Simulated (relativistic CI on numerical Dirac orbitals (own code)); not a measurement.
# Calculated levels, Rn79+

Calculated at this level of theory: Dirac-Coulomb-Breit CI, orbitals from a KLI potential per configuration, QED by a radiative potential, unscaled Slater integrals (own radial code, finite nucleus).

Configurations in the expansion (outside the closed core 1s2): 2s2 2p3, 2s 2p4, 2p5, 2s2 2p2 3s, 2p4 3s, 2s2 2p2 3p, 2p4 3p, 2s2 2p2 3d, 2p4 3d, 2s 2p3 3s, 2s 2p3 3p, 2s 2p3 3d, 2s2 2p2 4s, 2s2 2p2 4p, 2s2 2p2 4d, 2s2 2p2 4f, 2s2 2p 3s2, 2s2 2p 3s 3p, 2s2 2p 3s 3d, 2s2 2p2 5s, 2s 2p3 4s, 2s2 2p 3p2, 2s2 2p2 5p, 2s2 2p2 5d, 2s2 2p2 5f, 2s2 2p2 5g, 2s 2p3 4p, 2s2 2p 3p 3d, 2s 2p3 4d, 2s 2p3 4f, 2s 2p2 3s2, 2s2 2p 3d2, 2s 2p2 3s 3p, 2s 2p2 3s 3d, 2s 2p2 3p2, 2s 2p2 3p 3d. Levels of other configurations are missing.

The lowest level is 2s2 2p3 2P°_3/2, with 49 % of that term; Hund's rules for 2s2 2p3 give 4S° with J = 3/2, of which the calculation keeps J, while another term leads.

| No. | Configuration | Term | J | E (10³ cm⁻¹) | % | Landé g | jj configuration (%) |
| --- | --- | --- | --- | --- | --- | --- | --- |
| 1 | 2s2 2p3 | 2P° | 3/2 | 0 | 49 | 1.292 | 2p3/2 (100) |
| 2 | 2s2 2p3 | 4S° | 3/2 | 22867 | 55 | 1.422 | 2p1/2 2p3/2^2 (100) |
| 3 | 2s2 2p3 | 2D° | 5/2 | 23048 | 100 | 1.146 | 2p1/2 2p3/2^2 (100) |
| 4 | 2s2 2p3 | 2P° | 1/2 | 23605 | 100 | 0.595 | 2p1/2 2p3/2^2 (100) |
| 5 | 2s 2p4 | 4P | 5/2 | 26465 | 69 | 1.421 | 2s 2p3/2^2 (100) |
| 6 | 2s 2p4 | 2S | 1/2 | 27538 | 66 | 1.954 | 2s 2p3/2^2 (100) |
| 7 | 2s 2p4 | 2P | 3/2 | 27549 | 53 | 1.156 | 2s 2p3/2^2 (100) |
| 8 | 2s2 2p3 | 2P° | 3/2 | 46547 | 50 | 1.277 | 2p3/2^3 (99) |
| 9 | 2s 2p4 | 4P | 3/2 | 49629 | 86 | 1.579 | 2s 2p1/2 2p3/2^3 (100) |
| 10 | 2s 2p4 | 2D | 5/2 | 49983 | 69 | 1.268 | 2s 2p1/2 2p3/2^3 (100) |
| 11 | 2s 2p4 | 2P | 1/2 | 50691 | 65 | 1.320 | 2s 2p1/2 2p3/2^3 (100) |
| 12 | 2s 2p4 | 2D | 3/2 | 50736 | 56 | 0.983 | 2s 2p1/2 2p3/2^3 (100) |
| 13 | 2p5 | 2P° | 3/2 | 54710 | 99 | 1.284 | 2p3/2^3 (99) |
| 14 | 2s 2p4 | 4P | 1/2 | 73773 | 41 | 1.886 | 2s 2p3/2^4 (100) |
| 15 | 2p5 | 2P° | 1/2 | 77890 | 100 | 0.595 | 2p1/2 2p3/2^4 (100) |
| 16 | 2s2 2p2 3s | 4P | 1/2 | 95648 | 45 | 1.977 | 2p1/2^2 3s (100) |
| 17 | 2s2 2p2 3p | 2P° | 1/2 | 96740 | 47 | 0.637 | 2p1/2^2 3p1/2 (100) |
| 18 | 2s2 2p2 3p | 2P° | 3/2 | 103621 | 36 | 1.314 | 2p1/2^2 3p3/2 (100) |
| 19 | 2s2 2p2 3d | 2D | 3/2 | 104475 | 43 | 0.777 | 2p1/2^2 3d3/2 (100) |
| 20 | 2s2 2p2 3d | 2D | 5/2 | 106228 | 37 | 1.181 | 2p1/2^2 3d5/2 (100) |
| 21 | 2s2 2p2 3s | 4P | 3/2 | 118712 | 88 | 1.640 | 2p1/2 2p3/2 3s (100) |
| 22 | 2s2 2p2 3s | 2P | 1/2 | 118815 | 67 | 1.281 | 2p1/2 2p3/2 3s (100) |
| 23 | 2s2 2p2 3s | 2D | 5/2 | 118867 | 66 | 1.287 | 2p1/2 2p3/2 3s (100) |
| 24 | 2s2 2p2 3s | 2D | 3/2 | 118940 | 64 | 0.932 | 2p1/2 2p3/2 3s (100) |
| 25 | 2s2 2p2 3p | 4P° | 1/2 | 119783 | 49 | 1.721 | 2p1/2 2p3/2 3p1/2 (100) |
| 26 | 2s2 2p2 3p | 4D° | 3/2 | 119831 | 54 | 1.110 | 2p1/2 2p3/2 3p1/2 (100) |
| 27 | 2s2 2p2 3p | 2F° | 5/2 | 119931 | 51 | 1.023 | 2p1/2 2p3/2 3p1/2 (100) |
| 28 | 2s2 2p2 3p | 2P° | 3/2 | 120404 | 43 | 1.285 | 2p1/2 2p3/2 3p1/2 (99) |
| 29 | 2s 2p3 3s | 4P° | 5/2 | 121912 | 49 | 1.564 | 2s 2p3/2 3s (100) |
| 30 | 2s 2p3 3s | 2P° | 3/2 | 122211 | 36 | 1.396 | 2s 2p3/2 3s (99) |
| 31 | 2s 2p3 3s | 2P° | 1/2 | 122883 | 43 | 0.821 | 2s 2p3/2 3s (100) |
| 32 | 2s 2p3 3s | 2P° | 3/2 | 122986 | 40 | 1.360 | 2s 2p3/2 3s (100) |
| 33 | 2s 2p3 3p | 2D | 5/2 | 123097 | 27 | 1.301 | 2s 2p3/2 3p1/2 (100) |
| 34 | 2s 2p3 3p | 4P | 3/2 | 123101 | 30 | 1.628 | 2s 2p3/2 3p1/2 (100) |
| 35 | 2s 2p3 3p | 2P | 1/2 | 123974 | 36 | 1.258 | 2s 2p3/2 3p1/2 (100) |
| 36 | 2s 2p3 3p | 2D | 3/2 | 123984 | 36 | 0.952 | 2s 2p3/2 3p1/2 (100) |
| 37 | 2s2 2p2 3p | 4D° | 5/2 | 126578 | 52 | 1.397 | 2p1/2 2p3/2 3p3/2 (100) |
| 38 | 2s2 2p2 3p | 2P° | 1/2 | 126616 | 37 | 1.545 | 2p1/2 2p3/2 3p3/2 (100) |
| 39 | 2s2 2p2 3p | 2D° | 3/2 | 126659 | 53 | 1.096 | 2p1/2 2p3/2 3p3/2 (100) |
| 40 | 2s2 2p2 3p | 2F° | 7/2 | 126702 | 66 | 1.200 | 2p1/2 2p3/2 3p3/2 (100) |
| 41 | 2s2 2p2 3p | 4S° | 3/2 | 126925 | 34 | 1.411 | 2p1/2 2p3/2 3p3/2 (100) |
| 42 | 2s2 2p2 3p | 2D° | 5/2 | 126997 | 67 | 1.160 | 2p1/2 2p3/2 3p3/2 (100) |
| 43 | 2s2 2p2 3p | 2P° | 1/2 | 127238 | 87 | 0.600 | 2p1/2 2p3/2 3p3/2 (100) |
| 44 | 2s2 2p2 3d | 4F | 3/2 | 127578 | 43 | 0.914 | 2p1/2 2p3/2 3d3/2 (100) |
| 45 | 2s2 2p2 3d | 4F | 5/2 | 127580 | 52 | 0.942 | 2p1/2 2p3/2 3d3/2 (100) |

Energies count from the lowest computed level; ° marks odd parity. Filled j subshells are mostly left out of the jj labels.

The mean weight of the leading LS term, summed over parents, in these 45 levels is 56 %, and that of the leading jj configuration (from the same eigenvectors) 100 %, so jj coupling describes them better and the LS labels are nominal.

At this charge energies of transitions that change n are usually good to better than 1 %, and those within a shell (Δn = 0) to a few per cent.

LS names give the leading component of a level, which can be under half, so a name can repeat, a term be missing and a line seem to break the LS rules.

Timing: the run behind this needed 4 s of wall time on one thread (processor not recorded).
